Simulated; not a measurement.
One change: `BOC#CS` becomes `FC#CS`.

PBE0-D4/def2-TZVP geometries, multiplicity 1. Each molecule was computed in one conformer, which needn't be the lowest.

| property | `BOC#CS` |
| --- | --- |
| LUMO energy (PBE0/def2-TZVPP) / eV | -1.31 |
| HOMO energy (B3LYP/def2-TZVPP) / eV | -6.40 |
| HOMO energy (PBE0/def2-TZVPP) / eV | -6.62 |
| zero-point energy (PBE0-D4/def2-TZVP) / kJ/mol | 117.4 |
| ideal-gas entropy at 298 K and 1 bar (rigid rotor, harmonic PBE0-D4/def2-TZVP) / J/(mol·K) | 337 |
| LUMO energy (B3LYP/def2-TZVPP) / eV | -1.54 |

(1) What does the change do to each property? (Estimate.)

Results:

(1) The program gave:
| property | `FC#CS` | shift |
| --- | --- | --- |
| LUMO energy (PBE0/def2-TZVPP) / eV | -0.08 | 1.23 |
| HOMO energy (B3LYP/def2-TZVPP) / eV | -6.65 | -0.25 |
| HOMO energy (PBE0/def2-TZVPP) / eV | -6.88 | -0.26 |
| zero-point energy (PBE0-D4/def2-TZVP) / kJ/mol | 54.4 | -63.0 |
| ideal-gas entropy at 298 K and 1 bar (rigid rotor, harmonic PBE0-D4/def2-TZVP) / J/(mol·K) | 287 | -50 |
| LUMO energy (B3LYP/def2-TZVPP) / eV | -0.35 | 1.19 |

With PBE0 the HOMO falls by 0.26 eV and the LUMO rises by 1.23 eV, so the gap widens by about 1.49 eV. PBE moves the HOMO by -0.10 eV and ωB97M-V by -0.30 eV. The zero-point energy changes by -63.0 kJ/mol with -9 modes. Modes under 60 cm⁻¹, often nearly free rotors, make the harmonic entropy too high.

B3LYP here is the variant with VWN-RPA as its local correlation; programs differ in this.

Positive LUMOs are unbound, so they and the gaps depend on the basis.

Wall times of runs on species here (5 to 8 atoms): PBE0-D4/def2-TZVPP single point (2 runs), 1.2 to 4.5 s each; B97M-V/def2-TZVPP single point (2 runs), 3.7 to 12 s each; wB97M-V/def2-TZVPP single point (2 runs), 4.4 to 15 s each; PBE0-D4/def2-TZVP relaxation (2 runs), 11 to 38 s each; PBE0-D4/def2-TZVP vibrational analysis (2 runs), 33 s to 2.6 min each. They ran on 2 threads of Arm Neoverse V1 or Arm Neoverse V2. The hosts were shared, so the times are rough. The program was a development build.
